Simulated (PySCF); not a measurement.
Isomers of C7H11N, one GFN2-xTB conformer each. Single-point energies are computed at PBE0/pcSseg-1 (PySCF, gas phase, no added dispersion term), electronic only.

Question: Rank them by PBE0/pcSseg-1 energy, lowest first (kJ/mol).
A. `[CH:1]1=[C:2]([N:3]2[CH2:4][CH2:5][CH2:6][CH2:7]2)[CH2:8]1` with C1–C2–N3–C4 18°, C2–N3–C4–C5 160°, N3–C4–C5–C6 -28°, C4–C5–C6–C7 38°, C5–C6–C7–N3 -34°
B. `[N:1]#[C:2][CH2:3][CH2:4][CH:5]1[CH2:6][CH2:7][CH2:8]1` with C2–C3–C4–C5 65°, C3–C4–C5–C6 176°, C4–C5–C6–C7 -131°, C5–C6–C7–C8 11°, C6–C7–C8–C5 -11°, C4–C5–C8–C7 130°
C. `[CH2:1]=[CH:2][N:3]1[CH:4]=[C:5]([CH3:6])[CH2:7][CH2:8]1` with C1–C2–N3–C4 180°
D. `[CH2:1]=[C:2]([CH3:3])/[CH:4]=[N:5]\[C:6](=[CH2:7])[CH3:8]` with C1–C2–C4–N5 172°, C4–N5–C6–C7 -69°
E. `[H]/[N:4]=[CH:3]/[C:2](=[CH2:1])[CH:5]=[C:6]([CH3:7])[CH3:8]` with C1–C2–C3–N4 175°, C1–C2–C5–C6 39°
F. `[CH2:1]=[N:2][C:3](=[CH2:4])[CH2:5]/[CH:6]=[CH:7]/[CH3:8]` with C1–N2–C3–C4 -57°, N2–C3–C5–C6 -78°, C3–C5–C6–C7 102°
G. `[CH2:1]=[C:2]([CH3:3])[C@H:4]1[CH:5]=[N:6][CH2:7][CH2:8]1` with C1–C2–C4–C5 -32°
H. `[CH2:1]=[CH:2][C@@H:3]1[CH2:4][CH:5]=[N:6][CH2:7][CH2:8]1` with C1–C2–C3–C4 -119°, C2–C3–C4–C5 -167°, C3–C4–C5–N6 16°, C5–N6–C7–C8 15°, N6–C7–C8–C3 -47°
I. `[CH2:1]=[N:2][C@@H:3]1[CH2:4][CH2:5][C@@H:6]2[CH2:7][C@H:8]12` with C1–N2–C3–C4 -127°, N2–C3–C4–C5 -144°, C3–C4–C5–C6 27°, C4–C5–C6–C7 48°, C5–C6–C7–C8 -97°

Answer: C (0.0), B (3.1), G (5.6), H (6.5), I (35.6), E (47.9), D (71.1), F (92.3), A (145.0).

As drawn, the highest has a three-membered ring, which the lowest lacks. Neighbours about 10 kJ/mol apart or less (C=CN1C=C(C)CC1 and N#CCCC1CCC1; N#CCCC1CCC1 and C=C(C)[C@H]1C=NCC1; C=C(C)[C@H]1C=NCC1 and C=C[C@@H]1CC=NCC1) can change places with a better method, another conformer or zero-point energy. GFN2-xTB itself gives, in the same order: 0.0, 49.1, 28.8, 33.5, 37.4, 143.7, 118.9, 148.8, 126.9. Both levels put the same isomer lowest; measured from each level's own lowest isomer, the values differ by up to 95.8 kJ/mol ([H]/N=C/C(=C)C=C(C)C: 143.7 against 47.9).

Q: Which frontier levels, dipoles and rotational constants go with these structures?

A: 
```csv
SMILES,"HOMO (eV, PBE0/pcSseg-1)",LUMO (eV),dipole (D),"A, B, C (MHz)"
C=CN1C=C(C)CC1,-4.95,0.67,1.35,"5763, 1263, 1056"
N#CCCC1CCC1,-8.65,0.76,3.95,"4605, 1064, 1042"
C=C(C)[C@H]1C=NCC1,-7.13,0.21,2.36,"4201, 1465, 1315"
C=C[C@@H]1CC=NCC1,-6.74,0.19,1.80,"4540, 1391, 1157"
C=N[C@@H]1CC[C@@H]2C[C@@H]21,-7.10,-0.04,1.35,"4208, 1652, 1370"
[H]/N=C/C(=C)C=C(C)C,-6.50,-1.17,1.48,"3339, 1317, 1008"
C=C(C)/C=N\C(=C)C,-6.15,-1.36,1.87,"3965, 1272, 1174"
C=NC(=C)C/C=C/C,-6.63,-0.73,1.40,"3343, 1218, 1002"
C1=C(N2CCCC2)C1,-5.33,1.18,2.63,"5123, 1392, 1168"
```

Q: As an exercise, what shares would exp(−E/RT) give at 2000 K from these electronic energies alone (no entropy, no degeneracies)?

A: RT = 16.629 kJ/mol: C=CN1C=C(C)CC1 29.3 %, N#CCCC1CCC1 24.3 %, C=C(C)[C@H]1C=NCC1 21.0 %, C=C[C@@H]1CC=NCC1 19.9 %, C=N[C@@H]1CC[C@@H]2C[C@@H]21 3.4 %, [H]/N=C/C(=C)C=C(C)C 1.6 %, C=C(C)/C=N\C(=C)C 0.4 %, C=NC(=C)C/C=C/C 0.1 %, C1=C(N2CCCC2)C1 under 0.1 %.

Timing: 9 timed runs behind this (PBE0/pcSseg-1 NMR shielding; inputs of 19 atoms) needed 26 to 79 s of wall time each (median 33 s), on one thread of various Arm Neoverse and Intel Xeon processors (where recorded). Some hosts were shared, so the times are rough.
